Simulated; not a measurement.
# Molecular dynamics of BClFHO

Input:

```yaml
crystal:
  periodic: [false, false, false]
  atoms:
    - { symbol: B, position_ang: [-0.3276, 0.2015, -0.2222] }
    - { symbol: F, position_ang: [1.2284, 0.0253, 0.3988] }
    - { symbol: O, position_ang: [-0.7289, -0.8995, 0.2637] }
    - { symbol: H, position_ang: [0.4824, -0.8865, 0.6634] }
    - { symbol: Cl, position_ang: [-0.6543, 1.5592, -1.1037] }
magnetization:
  spin_polarized: true
basis:
  gaussian: { orbitals: "6-31G*" }
hamiltonian:
  xc: revpbe
  dispersion: d4
md:
  timestep: 0.5
  n_steps: 150
  ensemble: nve
  temperature: 1000.0
  initial_velocities: maxwell_boltzmann
  seed: 747568
```

Command:

```bash
$ dft run input.yaml --threads 1 --pin off --max-ram 2048MiB --backend cpu --events-out ev --progress --plain --runs-dir out
```

It starts from a rough guess of a transition structure, not a stationary point.

Output, in part (step lines, the closing report, with atoms numbered from 0):

```
md step     0: t =     0.00 fs  T =  1000.0 K  F+E_penalty+E_count = -17976.24929559 eV  E_kin = 0.387780 eV  conserved = -17975.86151559 eV  (28 SCF iters)
[... lines left out ...]
Total energy: -17976.16112854 eV, -660.6117367941 hartree
Atom 0 at    -1.126179     0.034169    -0.370681 Å, force     0.623908    -0.425615     0.271651 eV/Å
Atom 1 at     2.054149     0.278115     0.558325 Å, force    -1.024354    -1.399439    -0.111964 eV/Å
Atom 2 at    -1.303008    -1.082698     0.166576 Å, force     0.164299     1.717299    -0.819012 eV/Å
Atom 3 at     1.541633    -0.554346     0.525159 Å, force     0.860922     1.299385     0.111509 eV/Å
Atom 4 at    -0.624337     1.547971    -1.096151 Å, force    -0.624775    -1.191630     0.547817 eV/Å
Dipole moment:    -0.140981     0.098778    -0.209218 e Å
```

The steps, from the saved trajectory:

| time (fs) | T (K) | potential energy less start (eV) | conserved less start (meV/atom) |
| --- | --- | --- | --- |
| 0.0 | 1000 | 0.000 | 0.00 |
| 2.5 | 630 | 0.143 | -0.13 |
| 5.0 | 558 | 0.171 | -0.16 |
| 7.5 | 692 | 0.119 | -0.20 |
| 10.0 | 864 | 0.052 | -0.22 |
| 12.5 | 969 | 0.011 | -0.17 |
| 15.0 | 1113 | -0.045 | -0.29 |
| 17.5 | 1091 | -0.036 | -0.17 |
| 20.0 | 1109 | -0.044 | -0.24 |
| 22.5 | 1054 | -0.022 | -0.16 |
| 25.0 | 1099 | -0.040 | -0.26 |
| 27.5 | 1121 | -0.048 | -0.24 |
| 30.0 | 1132 | -0.052 | -0.16 |
| 32.5 | 1260 | -0.102 | -0.27 |
| 35.0 | 1281 | -0.110 | -0.11 |
| 37.5 | 1400 | -0.157 | -0.32 |
| 40.0 | 1324 | -0.127 | -0.14 |
| 42.5 | 1353 | -0.138 | -0.31 |
| 45.0 | 1238 | -0.093 | -0.25 |
| 47.5 | 1069 | -0.028 | -0.16 |
| 50.0 | 1003 | -0.003 | -0.27 |
| 52.5 | 867 | 0.051 | -0.09 |
| 55.0 | 910 | 0.033 | -0.30 |
| 57.5 | 859 | 0.054 | -0.14 |
| 60.0 | 957 | 0.015 | -0.29 |
| 62.5 | 968 | 0.011 | -0.27 |
| 65.0 | 907 | 0.035 | -0.15 |
| 67.5 | 952 | 0.017 | -0.30 |
| 70.0 | 838 | 0.062 | -0.10 |
| 72.5 | 855 | 0.055 | -0.29 |
| 75.0 | 771 | 0.088 | -0.15 |

All steps were run. The conserved energy stayed within 0.34 meV per atom of its start (net change -0.15 meV per atom), so the integration is sound. A run of 0.075 ps of so small a system gives no equilibrium averages. The orbitals stay closed-shell, which can raise the energy where a bond breaks towards radicals; this wasn't checked here.

The step under study would form F2–H4 and break B1–F2, O3–H4. These pairs go: F2–H4 1.21 → 0.98 Å, B1–F2 1.68 → 3.32 Å, O3–H4 1.28 → 2.92 Å. In the last frame they stand as after the step (other bonds may differ from the relaxed reactants and products). It ends as BClO + FH. Pairs count as bonded within 1.25 times the sum of covalent radii (0.12 Å more for H–H).

Last frame:

```xyz
5
Properties=species:S:1:pos:R:3
B -1.126 0.034 -0.371
F 2.054 0.278 0.558
O -1.303 -1.083 0.167
H 1.542 -0.554 0.525
Cl -0.624 1.548 -1.096
```

Run time: 5.5 min on 1 thread of Arm Neoverse V1, with other jobs on the host, peak memory 0.12 GiB.
